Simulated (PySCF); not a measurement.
Structure problem from calculated spectra and properties.

Formula: C5H14N2Si2.

- 13C NMR: chemical shifts (computed TMS as zero) by class: 34.3 (2 C), 33.2 (1 C), 29.7 (1 C), 7.8 (1 C) ppm [GIAO PBE0/pcSseg-1]
- Dipole: 1.26 D [PBE0/pcSseg-1]
- NMR, other nuclei: isotropic shieldings of nuclei other than C and H, by class: 254 (1 N), 270 (1 N), 378 (1 Si), 411 (1 Si) ppm [GIAO PBE0/pcSseg-1]
- Rotational structure: rotational constants A, B, C: 2.050, 0.714, 0.595 GHz [GFN2-xTB]
- 1H NMR: chemical shifts (computed TMS as zero) by class: 5.23 (2 H), 4.46 (3 H), 2.82 (3 H), 2.42 (1 H), 1.37 (2 H), 0.58 (2 H), -0.09 (1 H) ppm [GIAO PBE0/pcSseg-1]

The electronic properties come from PySCF, for the isolated species, density fitting. Levels stand in brackets. Geometry: GFN2-xTB, one conformer, isolated molecule. GFN2-xTB frequencies show an imaginary mode (25i cm⁻¹), so this geometry is no minimum at that level. NMR values are class means; diastereotopic atoms form classes of their own.

Question: Propose a structure and show how it fits.

Answer: Numbering: `[CH3:1][NH:2][SiH2:3][N:4]([SiH3:5])[C@:6]12[CH2:7][C@H:8]1[CH2:9]2`. Its formula, C5H14N2Si2, gives 2 degrees of unsaturation: 2 rings and 0 π bonds in the structure found. 5 carbons fall into 4 classes; from least to most shielded: three-membered-ring carbon [C7/C9] (34.3 ppm, 2 C), ring sp3 carbon bound to nitrogen [C6] (33.2 ppm), N-methyl carbon [C1] (29.7 ppm), sp3 carbon at a ring junction [C8] (7.8 ppm). Hydrogen classes from least to most shielded: 2 H on an SiH2 silicon, Si3 (5.23 ppm), 3 H on an SiH3 silicon, Si5 (4.46 ppm), 3 H on an N-methyl carbon, C1 (2.82 ppm), 1 H on an sp3 carbon at a ring junction, C8 (2.42 ppm), 2 H on 2 three-membered-ring carbons, C7/C9 (1.37 ppm), 2 H on 2 three-membered-ring carbons, C7/C9 (0.58 ppm), 1 H on a silicon-bound nitrogen, N2 (-0.09 ppm). The other shieldings belong to: 254 ppm, silicon-bound nitrogen [N2]; 270 ppm, nitrogen bridging silicon atoms [N4]; 378 ppm, SiH2 silicon [Si3]; 411 ppm, SiH3 silicon [Si5]. The optimised geometry has point group C1 and is an asymmetric top. Structure: `N([SiH3])([SiH2]NC)[C@]12C[C@H]1C2`. Computed isomers that give other values at the same levels: `C[SiH2]N([SiH3])CCCC#N` (13C chemical shifts (computed TMS as zero) by class: 126.2 (1 C), 49.3 (1 C), 33.5 (1 C), 13.2 (1 C), -4.5 (1 C) ppm); `CN(C)[SiH2]C[SiH2]CC#N` (13C chemical shifts (computed TMS as zero) by class: 122.9 (1 C), 41.2 (2 C), -2.2 (1 C), -11.1 (1 C) ppm); `CC(C)([SiH2]N)[SiH2]CC#N` (13C chemical shifts (computed TMS as zero) by class: 121.8 (1 C), 21.6 (2 C), 10.1 (1 C), -4.0 (1 C) ppm). The assignments are read from this structure; whether some other isomer fits the data as well wasn't checked.

Conformer computed: `[CH3:1][NH:2][SiH2:3][N:4]([SiH3:5])[C@:6]12[CH2:7][C@H:8]1[CH2:9]2`: C1–N2–Si3–N4 -175°, N2–Si3–N4–Si5 23°, Si3–N4–C6–C7 -95°.

Timing: 4 timed runs behind this (PBE0/pcSseg-1 NMR shielding; inputs of 23 atoms) took 40 s to 2.2 min of wall time each, on one thread of Arm Neoverse N1 or Intel Xeon 6975P-C. The hosts were shared, so the times are rough.
